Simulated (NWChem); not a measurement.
System: AlH₅SO₂; SMILES of its parts S.[OH][AlH][OH]

Input file for NWChem:

```
start job
memory heap 200 mb stack 900 mb global 1100 mb
geometry units angstroms noautosym nocenter noautoz
  Al     0.000328    -0.715542     0.336056
  H      0.021868    -0.548105     1.914098
  O      1.279114    -1.480329    -0.513855
  H      2.133492    -1.684649    -0.132284
  O     -1.525834    -0.749666    -0.490226
  H     -1.743547    -1.451640    -1.106957
  S      0.088546     1.822105    -0.331488
  H     -1.028031     1.330842    -0.933523
  H     -0.597286     2.216999     0.764211
end
basis spherical
  * library pcsseg-1
end
dft
  xc bhlyp
  iterations 150
end
property
  shielding
end
task dft property
```

NWChem printed, in part:

```
             Northwest Computational Chemistry Package (NWChem) 7.3.0
             --------------------------------------------------------

                             Geometry "geometry" -> ""
                             -------------------------

 Output coordinates in angstroms (scale by  1.889725989 to convert to a.u.)

  No.       Tag          Charge          X              Y              Z
 ---- ---------------- ---------- -------------- -------------- --------------
    1 Al                  13.0000     0.00032800    -0.71554200     0.33605600
    2 H                    1.0000     0.02186800    -0.54810500     1.91409800
    3 O                    8.0000     1.27911400    -1.48032900    -0.51385500
    4 H                    1.0000     2.13349200    -1.68464900    -0.13228400
    5 O                    8.0000    -1.52583400    -0.74966600    -0.49022600
    6 H                    1.0000    -1.74354700    -1.45164000    -1.10695700
    7 S                   16.0000     0.08854600     1.82210500    -0.33148800
    8 H                    1.0000    -1.02803100     1.33084200    -0.93352300
    9 H                    1.0000    -0.59728600     2.21699900     0.76421100

 Effective nuclear repulsion energy (a.u.)     214.4930248723

                              NWChem Property Module
                              ----------------------

  itol2e modified to match energy
  convergence criterion.

                                 NWChem DFT Module
                                 -----------------

 Summary of "ao basis" -> "ao basis" (spherical)
 ------------------------------------------------------------------------------
       Tag                 Description            Shells   Functions and Types
 ---------------- ------------------------------  ------  ---------------------
 Al                         pcsseg-1                10       24   4s5p1d
 H                          pcsseg-1                 3        5   2s1p
 O                          pcsseg-1                 7       17   3s3p1d
 S                          pcsseg-1                10       24   4s5p1d

  itol2e modified to match energy
  convergence criterion.

            General Information
            -------------------
          SCF calculation type: DFT
          Wavefunction type:  closed shell.
          No. of atoms     :     9
          No. of electrons :    50
           Alpha electrons :    25
            Beta electrons :    25
          Charge           :     0
          Spin multiplicity:     1
          Use of symmetry is: off; symmetry adaption is: off
          Maximum number of iterations: 150
          AO basis - number of functions:   107
                     number of shells:    49
          Convergence on energy requested:  1.00D-07
          Convergence on density requested:  1.00D-05
          Convergence on gradient requested:  5.00D-04

              XC Information
              --------------
                        BHLYP Method XC Functional
                     Hartree-Fock (Exact) Exchange  0.500
                        Slater Exchange Functional  0.500 local
                    Becke 1988 Exchange Functional  0.500 non-local
              Lee-Yang-Parr Correlation Functional  1.000

             Grid Information
             ----------------
          Grid used for XC integration:  fine
          Radial quadrature: Mura-Knowles
          Angular quadrature: Lebedev.
          Tag              B.-S. Rad. Rad. Pts. Rad. Cut. Ang. Pts.
          ---              ---------- --------- --------- ---------
          Al                  1.25      123          10.0       770
          H                   0.35       60          12.0       590
          O                   0.60       70          12.0       590
          S                   1.00      123          11.0       770
          Grid pruning is: on
          Number of quadrature shells:   686
          Spatial weights used:  Erf1

[...]

          -----------------------------------------
          Chemical Shielding Tensors (GIAO, in ppm)
          -----------------------------------------

                                NWChem CPHF Module
                                ------------------

  scftype          =     RHF
  nclosed          =       25
  nopen            =        0
  variables        =     2050
  # of vectors     =        3
  tolerance        = 0.10D-03
  level shift      = 0.00D+00
  max iterations   =       50
  max subspace     =       30

 SCF residual:    1.1665583898982241E-004

Iterative solution of linear equations
  No. of variables     2050
  No. of equations        3
  Maximum subspace       30
        Iterations       50
       Convergence  1.0D-04

   iter   nsub   residual    time
   ----  ------  --------  ---------
     1      3    4.13D-01      43.2
     2      6    4.66D-02      47.3
     3      9    6.99D-03      51.5
     4     12    4.85D-04      55.8
     5     15    7.93D-05      59.8

      Atom:    1  Al
        Diamagnetic
    794.5207     -0.8372      0.5512
     -0.8372    796.4947     -0.8701
      0.5512     -0.8701    789.0782

        Paramagnetic
   -303.6884    -15.2454     -2.9090
    -15.2454   -377.6787     21.5178
     -2.9090     21.5178   -292.6746

        Total Shielding Tensor
    490.8324    -16.0826     -2.3578
    -16.0826    418.8160     20.6477
     -2.3578     20.6477    496.4035

           isotropic =     468.6840
          anisotropy =      54.2695

          Principal Components and Axis System
                 1           2           3
              504.8637    490.3644    410.8238

      1        -0.4703      0.8627      0.1856
      2         0.2881     -0.0487      0.9564
      3         0.8341      0.5033     -0.2256

      Atom:    2  H
        Diamagnetic
     23.8924     -0.1538      0.2617
     -0.1538     25.6634     -0.5254
      0.2617     -0.5254     35.8920

        Paramagnetic
      0.0988     -0.1422     -0.2173
     -0.1422     -0.1339      0.0372
     -0.2173      0.0372     -2.9407

        Total Shielding Tensor
     23.9911     -0.2960      0.0444
     -0.2960     25.5295     -0.4882
      0.0444     -0.4882     32.9513

           isotropic =      27.4906
          anisotropy =       8.2396

          Principal Components and Axis System
                 1           2           3
               32.9837     25.5523     23.9359

      1         0.0071     -0.1841      0.9829
      2        -0.0656      0.9807      0.1842
      3         0.9978      0.0658      0.0051

      Atom:    3  O
        Diamagnetic
    406.1632    -12.8727     -1.0498
    -12.8727    383.7697      3.1603
     -1.0498      3.1603    382.2967

        Paramagnetic
    -91.6040      0.9632    -24.1915
      0.9632    -83.3250     10.1705
    -24.1915     10.1705    -83.6577

        Total Shielding Tensor
    314.5592    -11.9096    -25.2413
    -11.9096    300.4448     13.3308
    -25.2413     13.3308    298.6390

           isotropic =     304.5477
          anisotropy =      54.2352

          Principal Components and Axis System
                 1           2           3
              340.7045    293.6926    279.2459

      1         0.7243      0.4610      0.5127
      2        -0.4002      0.8866     -0.2318
      3        -0.5614     -0.0373      0.8267

      Atom:    4  H
        Diamagnetic
     43.6790     -7.3025      5.9873
     -7.3025     24.7761     -1.2131
      5.9873     -1.2131     24.4302

        Paramagnetic
     -2.7309      1.3720     -1.4858
      1.3720      0.6058      0.0016
     -1.4858      0.0016     -0.2255

        Total Shielding Tensor
     40.9481     -5.9305      4.5015
     -5.9305     25.3820     -1.2115
      4.5015     -1.2115     24.2047

           isotropic =      30.1782
          anisotropy =      20.7949

          Principal Components and Axis System
                 1           2           3
               44.0415     23.5604     22.9328

      1         0.9235      0.1513     -0.3526
      2        -0.3083      0.8396     -0.4472
      3         0.2284      0.5217      0.8220

      Atom:    5  O
        Diamagnetic
    394.1002      4.9476     13.2960
      4.9476    389.2365      8.9729
     13.2960      8.9729    388.1561

        Paramagnetic
    -79.6703     15.7240     15.2592
     15.7240    -77.4603     -4.6151
     15.2592     -4.6151   -112.3907

        Total Shielding Tensor
    314.4299     20.6717     28.5551
     20.6717    311.7762      4.3578
     28.5551      4.3578    275.7654

           isotropic =     300.6572
          anisotropy =      63.4730

          Principal Components and Axis System
                 1           2           3
              342.9725    299.1266    259.8724

      1         0.7551     -0.4275     -0.4971
      2         0.5502      0.8255      0.1259
      3         0.3565     -0.3685      0.8585

      Atom:    6  H
        Diamagnetic
     27.3399      5.7281      6.5262
      5.7281     33.9412     10.9375
      6.5262     10.9375     31.6209

        Paramagnetic
     -0.0707     -0.2517     -1.0694
     -0.2517     -0.6902     -1.7758
     -1.0694     -1.7758     -1.3442

        Total Shielding Tensor
     27.2691      5.4764      5.4568
      5.4764     33.2511      9.1617
      5.4568      9.1617     30.2768

           isotropic =      30.2657
          anisotropy =      21.3467

          Principal Components and Axis System
                 1           2           3
               44.4968     24.0203     22.2799

      1         0.4087      0.8572     -0.3134
      2         0.6878     -0.5150     -0.5116
      3         0.6000      0.0065      0.8000

      Atom:    7  S
        Diamagnetic
   1055.3128      0.4189      0.2547
      0.4189   1058.2831      0.8107
      0.2547      0.8107   1056.1333

        Paramagnetic
   -526.3167     10.3154     73.9216
     10.3154   -389.7408     38.0011
     73.9216     38.0011   -333.1917

[...]
```

Level: BHandHLYP/pcSseg-1, GIAO. Geometry: optimised at PBE0/def2-SVP. The printed shielding anisotropy is the first printed principal value minus the mean of the other two.
